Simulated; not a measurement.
Input (PBE/def2-TZVP):

Input:
```yaml
crystal:
  periodic: [false, false, false]
  atoms:
    - {symbol: Te, position_ang: [-0.00070909, 0.04327509, 0.00226130]}
    - {symbol: H, position_ang: [-1.16040669, -1.14501690, -0.04830027]}
    - {symbol: H, position_ang: [1.19727946, -1.10528797, -0.06928709]}
basis:
  gaussian:
    orbitals: def2-TZVP
hamiltonian:
  xc: {name: PBE}
relax: {f_tol: 0.003, max_steps: 100}
```

End of the output:

```
mean field -7325.25983703 eV, -269.1983337714 hartree, gradient 8.4e-6 eV, S^2 0.000000; 0 other end points of the search recorded, 0 dependent functions left out
the calculation of the forces begins
reference -7325.25986673 eV, -269.1983348629 hartree; 13, 13 occupied and 49, 49 virtual orbitals, 474 factors
relax step   4: F+E_penalty+E_count = -7325.25983703 eV  Δ(F+E_penalty+E_count) = -2.925e-6 eV  max|allowed force component| = 3.126e-4 eV/Å  Δτ_max = 0.0008 Å  (30 SCF iters, accepted)
integrals: 0.01 GiB planned
474 factors; their error is unknown
mean field: 0.11 GiB planned
mean field -7325.25983703 eV, -269.1983337714 hartree, gradient 8.4e-6 eV, S^2 0.000000; 1 other end points of the search recorded, 0 dependent functions left out
the calculation of the forces begins
reference -7325.25986673 eV, -269.1983348629 hartree; 13, 13 occupied and 49, 49 virtual orbitals, 474 factors
Total energy: -7325.25986673 eV, -269.1983348629 hartree
Atom 0 at    -0.000864     0.052729     0.002755 Å, force    -0.000005     0.000313     0.000016 eV/Å
Atom 1 at    -1.159962    -1.149738    -0.048551 Å, force    -0.000223    -0.000160    -0.000006 eV/Å
Atom 2 at     1.196989    -1.110021    -0.069531 Å, force     0.000228    -0.000153    -0.000010 eV/Å
Dipole moment:     0.000516    -0.031515    -0.001647 e Å
```
